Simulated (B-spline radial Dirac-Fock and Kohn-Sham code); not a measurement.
# Np⁷⁸⁺: scattering cross sections and density moments

System: neptunium as Np⁷⁸⁺ in the configuration [Ne] 3s2 3p3.

The run's input, task.json:

```json
{"items": [{
  "Z": 93,
  "q": 78,
  "cfg": [[1, 0, 2], [2, 0, 2], [2, 1, 6], [3, 0, 2], [3, 1, 3]],
  "A": 237,
  "rrms": 5.7436,
  "do": ["scatter"],
  "s": [0.0, 0.05, 0.1, 0.15, 0.2, 0.25, 0.3, 0.35, 0.4, 0.45, 0.5, 0.6, 0.7, 0.8, 0.9, 1.0, 1.1, 1.2, 1.4, 1.6, 1.8, 2.0, 2.5, 3.0, 3.5, 4.0, 5.0, 6.0],
  "pz": [0, 0.1, 0.2, 0.3, 0.4, 0.5, 0.6, 0.8, 1.0, 1.2, 1.4, 1.6, 1.8, 2.0, 2.5, 3.0, 4.0, 5.0, 7.0, 10.0, 15.0, 20.0, 30.0, 40.0, 60.0, 100.0],
  "hv_scatter": [1000, 10000, 17479.3, 30000, 50000, 100000, 200000, 500000]
}]}
```

Command: `python xray_run.py task.json out`

The computed values come from a B-spline atomic structure program: relativistic Hartree-Fock (Dirac-Fock) wave functions, averaged over the configuration.

* Sum of ⟨r⟩: 1.124 bohr
* Sum of ⟨r²⟩: 0.1345 bohr²
* Sum of ⟨1/r⟩: 528.28 per bohr
* Langevin diamagnetic susceptibility: -0.107 × 10⁻⁶ cm³/mol
* Lamb shielding (α²/3)Σ⟨1/r⟩: 9377 ppm

Coherent scattering is the Thomson cross section weighted by f₀², without anomalous dispersion; incoherent scattering is Klein-Nishina weighted by S. The Lamb formula is the non-relativistic shielding expression. Electron correlation is left out. A dash stands where the photon energy is too low for the approximation behind that column; near and below the binding energies the other columns are rough too.

| hν (keV) | coherent (b) | incoherent (b) | incoherent per electron (b) |
| --- | --- | --- | --- |
| 1 | 149.6 | – | – |
| 10 | 143.5 | – | – |
| 17.4793 | 132.3 | – | – |
| 30 | 108.3 | – | – |
| 50 | 74.90 | 2.545 | 0.170 |
| 100 | 35.99 | 3.788 | 0.253 |
| 200 | 13.13 | 4.349 | 0.290 |
| 500 | 2.853 | 3.833 | 0.256 |

Incoherent scattering overtakes coherent scattering between 200 and 500 keV.
